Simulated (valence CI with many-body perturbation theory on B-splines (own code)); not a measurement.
## E1 transitions of Mc CXI

Level of theory: configuration interaction combined with many-body perturbation theory (CI+MBPT): three valence electrons over a frozen Dirac-Fock core [He], a basis of 11 s, 11 p, 9 d, 7 f, 5 g, 2 h, 1 i functions for each j, with the one-electron correlation potential Σ1, the two-electron term Σ2, the three-electron term Σ3, Breit, model QED; selected CI, second order for the rest (own B-spline code, finite nucleus).

The last digits are not significant, and no measured levels were compared; by estimate large intervals hold to a few tenths of a per cent, small ones and those within an open d or f shell to about a per cent. The start configuration was taken from a lighter ion of the sequence.

Lines 101 to 150 of 296 in falling wavelength, among levels below 48699 eV, chosen from the strongest by gf and those to the six lowest levels. Wavelengths and rates use the calculated energies. Electric multipoles are in the length gauge, E1 and E2 with the static RPA response of the core. Weak lines are less certain than strong ones. Lines between different terms over intervals too small for the method are left out, as are lines whose strength nearly cancels. The highest levels of a list are the least certain.

Levels are named by their leading jj configuration (3d3/2^4 stands for four electrons in 3d with j = 3/2), which in mixed levels can hold well under half, so a name can repeat and another be missing. Letters in brackets count levels of one name in rising energy.

```tsv
λ vac (nm)	Upper	Lower	A (s⁻¹)	log gf	Branch %
0.1370	(2s^2 4f5/2) J=5/2	(2s^2 3d3/2) J=3/2	2.09e+15	0.55	87.9
0.1370	(2s 2p1/2 4f5/2) J=7/2	(2s 2p1/2 3d3/2) J=5/2	2.10e+15	0.68	91.3
0.1369	(2s 2p1/2 4f5/2) J=5/2 [b]	(2s 2p1/2 3d3/2) J=5/2	3.46e+14	-0.23	14.7
0.1365	(2s 2p1/2 4f5/2) J=5/2 [b]	(2s 2p1/2 3d3/2) J=3/2 [a]	1.40e+14	-0.63	5.9
0.1362	(2p1/2^2 4d5/2) J=5/2	(2p1/2^2 3p3/2) J=3/2	1.03e+15	0.23	23.5
0.1362	(2s 2p1/2 4d5/2) J=3/2	(2s 2p1/2 3p3/2) J=1/2	7.67e+14	-0.07	17.6
0.1361	(2s 2p1/2 4d5/2) J=5/2 [b]	(2s 2p1/2 3p3/2) J=3/2 [b]	8.65e+14	0.16	20.0
0.1361	(2s 2p1/2 4d5/2) J=3/2	(2s 2p1/2 3p3/2) J=3/2 [b]	2.36e+14	-0.58	5.4
0.1360	(2s 2p1/2 4d5/2) J=5/2 [a]	(2s 2p1/2 3p3/2) J=3/2 [a]	1.03e+15	0.23	23.8
0.1360	(2s 2p1/2 4d5/2) J=7/2	(2s 2p1/2 3p3/2) J=5/2	1.04e+15	0.36	24.3
0.1359	(2s 2p1/2 4d5/2) J=5/2 [b]	(2s 2p1/2 3p3/2) J=5/2	1.59e+14	-0.58	3.7
0.1358	(2s^2 4d5/2) J=5/2	(2s^2 3p3/2) J=3/2	1.03e+15	0.23	24.2
0.1117	(2s 2p1/2 4p1/2) J=3/2	(2s 2p1/2 3s) J=1/2 [b]	2.98e+14	-0.65	10.5
0.1112	(2p1/2^2 4p1/2) J=1/2	(2p1/2^2 3s) J=1/2	8.09e+14	-0.52	22.0
0.1108	(2s 2p1/2 4p1/2) J=1/2 [a]	(2s 2p1/2 3s) J=1/2 [a]	6.65e+14	-0.61	34.8
0.1107	(2s 2p1/2 4p1/2) J=3/2	(2s 2p1/2 3s) J=3/2	4.60e+14	-0.47	16.3
0.1106	(2s^2 4p1/2) J=1/2	(2s^2 3s) J=1/2	8.20e+14	-0.52	70.3
0.1104	(2s 2p1/2 4p1/2) J=1/2 [b]	(2s 2p1/2 3s) J=3/2	6.59e+14	-0.62	32.4
0.09818	(2s 2p1/2 4d3/2) J=3/2 [b]	(2s 2p1/2 3p1/2) J=1/2 [b]	2.93e+14	-0.77	5.2
0.09742	(2p1/2^2 4d3/2) J=3/2	(2p1/2^2 3p1/2) J=1/2	5.33e+14	-0.52	36.7
0.09734	(2s^2 4d3/2) J=3/2	(2s^2 3p1/2) J=1/2	5.21e+14	-0.53	9.4
0.09722	(2s 2p1/2 4d3/2) J=3/2 [a]	(2s 2p1/2 3p1/2) J=1/2 [a]	4.93e+14	-0.55	18.0
0.09715	(2s 2p1/2 4d3/2) J=5/2	(2s 2p1/2 3p1/2) J=3/2	5.51e+14	-0.33	40.6
0.09640	(2s^2 2p3/2) J=3/2	(2s 2p1/2^2) J=1/2	1.92e+13	-1.97	67.9
0.09120	(2s 2p1/2 2p3/2) J=3/2 [a]	(2s^2 2p1/2) J=1/2	1.14e+13	-2.25	52.9
0.09090	(2s 2p3/2^2) J=5/2	(2s^2 2p3/2) J=3/2	4.16e+14	-0.51	94.3
0.09061	(2p1/2 2p3/2^2) J=3/2	(2s 2p1/2 2p3/2) J=1/2	1.07e+15	-0.28	40.3
0.09056	(2p1/2 2p3/2^2) J=3/2	(2s 2p1/2 2p3/2) J=3/2 [b]	1.42e+14	-1.15	5.4
0.09051	(2p1/2 2p3/2^2) J=5/2	(2s 2p1/2 2p3/2) J=3/2 [b]	1.32e+15	-0.01	50.6
0.09022	(2p1/2 2p3/2 3s) J=1/2	(2s 2p1/2 3s) J=1/2 [b]	7.98e+14	-0.71	16.3
0.09020	(2p1/2 2p3/2 3s) J=3/2 [b]	(2s 2p1/2 3s) J=1/2 [b]	9.30e+14	-0.34	19.9
0.09006	(2p3/2^3) J=3/2	(2s 2p3/2^2) J=3/2	2.63e+15	0.11	65.8
0.09004	(2p3/2^3) J=3/2	(2s 2p3/2^2) J=1/2	6.42e+14	-0.51	16.1
0.08997	(2p1/2 2p3/2 3p1/2) J=3/2 [a]	(2s 2p1/2 3p1/2) J=3/2	5.89e+14	-0.54	7.2
0.08997	(2p1/2 2p3/2 3p1/2) J=5/2	(2s 2p1/2 3p1/2) J=3/2	1.29e+15	-0.03	15.7
0.08992	(2s 2p1/2 2p3/2) J=3/2 [b]	(2s^2 2p1/2) J=1/2	1.74e+15	-0.07	99.9
0.08991	(2p1/2^2 2p3/2) J=3/2	(2s 2p1/2^2) J=1/2	1.29e+15	-0.20	100.0
0.08990	(2p1/2 2p3/2 3p1/2) J=3/2 [b]	(2s 2p1/2 3p1/2) J=1/2 [b]	1.28e+15	-0.21	15.3
0.08987	(2s 2p1/2 2p3/2) J=1/2	(2s^2 2p1/2) J=1/2	1.79e+15	-0.36	99.4
0.08983	(2p1/2 2p3/2 3p1/2) J=1/2	(2s 2p1/2 3p1/2) J=1/2 [a]	1.16e+15	-0.55	14.1
0.08983	(2p1/2 2p3/2 3p1/2) J=3/2 [a]	(2s 2p1/2 3p1/2) J=1/2 [a]	7.24e+14	-0.46	8.8
0.08974	(2p1/2 2p3/2^2) J=1/2	(2s 2p1/2 2p3/2) J=1/2	8.90e+14	-0.67	32.8
0.08972	(2p1/2 2p3/2 3s) J=5/2	(2s 2p1/2 3s) J=3/2	1.29e+15	-0.03	43.1
0.08969	(2p1/2 2p3/2^2) J=1/2	(2s 2p1/2 2p3/2) J=3/2 [b]	1.80e+15	-0.36	66.4
0.08966	(2s 2p3/2 3p1/2) J=1/2	(2s^2 3p1/2) J=1/2	1.70e+15	-0.39	27.2
0.08963	(2s 2p3/2 3p1/2) J=3/2 [b]	(2s^2 3p1/2) J=1/2	1.65e+15	-0.10	37.3
0.08962	(2s 2p3/2 3s) J=1/2	(2s^2 3s) J=1/2	1.71e+15	-0.38	30.7
0.08959	(2p1/2 2p3/2 3s) J=3/2 [a]	(2s 2p1/2 3s) J=1/2 [a]	1.10e+15	-0.27	38.6
0.08959	(2p1/2 2p3/2 3s) J=3/2 [b]	(2s 2p1/2 3s) J=3/2	3.54e+14	-0.77	7.6
0.08950	(2p1/2 2p3/2^2) J=3/2	(2s 2p1/2 2p3/2) J=5/2	1.37e+14	-1.18	5.2
```

(1) How does gf follow from A for the line at 0.09006 nm?

## Answers

(1) gf = 1.4992 × (2J+1)_upper × A / σ², with σ = 111035364 cm⁻¹ and 2J+1 = 4: gf = 1.28.

Time and hardware: the run behind this took 1.9 min of wall time on one thread of Arm Neoverse V1. The host was shared with other jobs, which can slow a run.
